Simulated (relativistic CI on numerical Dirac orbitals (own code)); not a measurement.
## C to Fl: a trend down a group

Method of calculation: Dirac-Coulomb-Breit CI, separate exchange-only KLI orbitals for each configuration, a model potential for QED, valence Slater integrals scaled by 0.85 (own radial code, finite nucleus).

Each species is treated in one configuration, given outside its closed core. Radial values are for the open shell of highest l, unscaled and averaged over j; ζ includes the Breit term. Labels give the leading LS character, summed over repeated terms.

| Ion | Configuration | Its lowest level | LS weight (%) | Next level | E (cm⁻¹) | ζ (cm⁻¹) | ⟨r⟩ (bohr) | ⟨r²⟩ (bohr²) |
| --- | --- | --- | --- | --- | --- | --- | --- | --- |
| C | 2p2 | 3P_0 | 100 | 3P_1 | 16.217 | 30.3 | 1.766 | 4.008 |
| Si | 3p2 | 3P_0 | 100 | 3P_1 | 77.833 | 147.2 | 2.816 | 9.47 |
| Ge | 4p2 | 3P_0 | 100 | 3P_1 | 527.06 | 890.9 | 2.931 | 10.19 |
| Sn | 5p2 | 3P_0 | 97 | 3P_1 | 1570.2 | 2224 | 3.297 | 12.69 |
| Pb | 6p2 | 3P_0 | 87 | 3P_1 | 7349 | 7722 | 3.393 | 13.46 |
| Fl | 7p2 | 3P_0 | 74 | 3P_1 | 27219 | 24130 | 3.549 | 15.02 |

With one configuration, terms of near-neutral atoms and ions can be 10 to 25 % off, and close levels can change places.

ζ grows 796-fold down the group, which carries the coupling from LS towards jj.

Time and hardware: 6 timed runs behind this needed 0.07 to 0.23 s of wall time each (median 0.1 s), on one thread (processor not recorded).
